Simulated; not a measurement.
The radium ion Ra19+, 69 electrons, occupied as [Xe] 4f14 5d1. All-electron calculation, Dirac Kohn-Sham, BLYP, spin-unpolarised, spherical densities, finite nucleus; open shells fill j = l - 1/2 first; Fermi nuclear charge, rms radius 5.7211 fm. Program: a radial shooting solver on a logarithmic mesh with Libxc functionals.

Normalised radial functions P(r) = r R(r) (large component), r in bohr:

r           5p1/2    5p3/2
0.001905   0.0389   0.0088
0.002183   0.0448   0.0112
0.002501   0.0516   0.0143
0.002865   0.0596   0.0182
0.003256   0.0684   0.0228
0.003731   0.0793   0.0289
0.004274   0.0920   0.0364
0.004897   0.1068   0.0458
0.005566   0.1228   0.0566
0.006377   0.1424   0.0706
0.007306   0.1648   0.0875
0.00837    0.1902   0.1077
0.009589   0.2184   0.1317
0.0109     0.2474   0.1578
0.01249    0.2802   0.1893
0.01431    0.3142   0.2245
0.01639    0.3475   0.2625
0.01878    0.3779   0.3017
0.02134    0.4010   0.3378
0.02445    0.4157   0.3719
0.02801    0.4154   0.3972
0.03209    0.3948   0.4081
0.03677    0.3482   0.3982
0.04179    0.2769   0.3640
0.04788    0.1700   0.2958
0.05485    0.0329   0.1922
0.06284   -0.1264   0.0546
0.072     -0.2928  -0.1082
0.08183   -0.4355  -0.2696
0.09375   -0.5454  -0.4256
0.1074    -0.5822  -0.5347
0.1231    -0.5208  -0.5642
0.141     -0.3502  -0.4889
0.1602    -0.1004  -0.3148
0.1836     0.2217  -0.0374
0.2103     0.5376   0.2882
0.241      0.7669   0.5889
0.2761     0.8348   0.7814
0.3138     0.7106   0.8008
0.3595     0.3819   0.6178
0.4118    -0.0930   0.2442
0.4718    -0.6146  -0.2477
0.5363    -1.0449  -0.7222
0.6144    -1.3445  -1.1299
0.7039    -1.4305  -1.3533
0.8064    -1.3101  -1.3585
0.9239    -1.0453  -1.1752
1.05      -0.7450  -0.9007
1.203     -0.4516  -0.5899
1.378     -0.2343  -0.3315
1.579     -0.1026  -0.1579
1.809     -0.0372  -0.0627
2.056     -0.0117  -0.0215
2.356     -0.0026  -0.0054
2.699     -0.0005  -0.0010

5p1/2: eigenvalue -556.19 eV, 3 radial nodes at r = 0.0565, 0.167, 0.402 bohr, <r> = 0.723 bohr, 90 % of the charge inside 1.02 bohr. 5p3/2: eigenvalue -509.51 eV, 3 radial nodes at r = 0.0659, 0.187, 0.442 bohr, <r> = 0.783 bohr, 90 % of the charge inside 1.10 bohr.

The calculation behind this took 0.12 s of wall time on one thread (processor not recorded).
